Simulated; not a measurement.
Input (RI-MP2/aug-cc-pVQZ):
A basis named .json is the Basis Set Exchange file of that set.

Input:
```yaml
crystal:
  periodic: [false, false, false]
  atoms:
    - {symbol: C, position_ang: [-2.33940638, -0.19896467, 0.00707298]}
    - {symbol: C, position_ang: [-1.04142932, 0.21915911, 0.06988788]}
    - {symbol: C, position_ang: [0.15191927, -0.51386040, -0.11470472]}
    - {symbol: C, position_ang: [1.41580073, 0.05657221, -0.01812593]}
    - {symbol: N, position_ang: [2.48809721, 0.52295882, 0.06000096]}
    - {symbol: H, position_ang: [-3.15695068, 0.49041244, 0.17413273]}
    - {symbol: H, position_ang: [-2.59840437, -1.23043960, -0.21106744]}
    - {symbol: H, position_ang: [-0.88897031, 1.27545564, 0.29569869]}
    - {symbol: H, position_ang: [0.10633907, -1.57357774, -0.34355194]}
basis:
  gaussian:
    orbitals: aug-cc-pVQZ
    fitting: {mean_field: def2-universal-jkfit, correlation: aug-cc-pVQZ-RIFIT.json}
total_charge: -1
magnetization: {spin_polarized: false}
correlation: {method: mp2, electrons: outside_noble_gas}
```

Output:

```
Functional definition: HF
integrals: 1.20 GiB planned
449 factors; integrals over basis functions are off by at most 3.7e0 eV
mean field: 2.62 GiB planned
mean field evaluation 1: about -5664.8346 eV, gradient 3.4e1 eV
mean field evaluation 2: about -5667.0960 eV, gradient 2.2e1 eV
mean field evaluation 4: about -5668.1087 eV, gradient 1.8e0 eV
mean field evaluation 8: about -5668.1198 eV, gradient 4.0e-6 eV
mean field -5668.11981140 eV, -208.2995610795 hartree, gradient 4.0e-6 eV, S^2 0.000000; 0 other end points of the search recorded, 0 dependent functions left out
5 core orbitals not correlated
1160 factors; their error is unknown
reference -5668.11981140 eV, -208.2995610795 hartree; 13, 13 occupied and 566, 566 virtual orbitals, 1160 factors
second order -24.59108508 eV of doubles, -0.00000000 eV of singles
Total energy: -5692.71089648 eV, -209.2032667877 hartree
```

It need not be the lowest isomer of its formula. Whether it binds its extra electron was not tested at this geometry.
